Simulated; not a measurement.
Series: cubic cages (RSiO1.5)8. All species are isolated molecules in the gas phase. Each species was relaxed from one start; no search for lower structures was made at this level. Multiplicities of some members were assumed.

These are PBE-D3(BJ)/def2-SVP run with values and carry that method's errors. All candidates: neutral, multiplicity 1.

* **HOMO**: -6.52 eV
* **vertical ionisation energy (Delta-SCF)**: 8.27 eV
* **HOMO–LUMO gap**: 6.40 eV

### Question
Which member has these values?
A. (NH2SiO1.5)8 cube
B. (OCH3SiO1.5)8 cube
C. (C2H5SiO1.5)8 cube
D. (HSiO1.5)8 cube

### Answer
C, (C2H5SiO1.5)8 cube. The others give (OCH3SiO1.5)8 cube: -6.66 eV, 8.19 eV, 5.88 eV; (NH2SiO1.5)8 cube: -5.53 eV, 7.17 eV, 5.47 eV; (HSiO1.5)8 cube: -7.20 eV, 9.25 eV, 6.83 eV
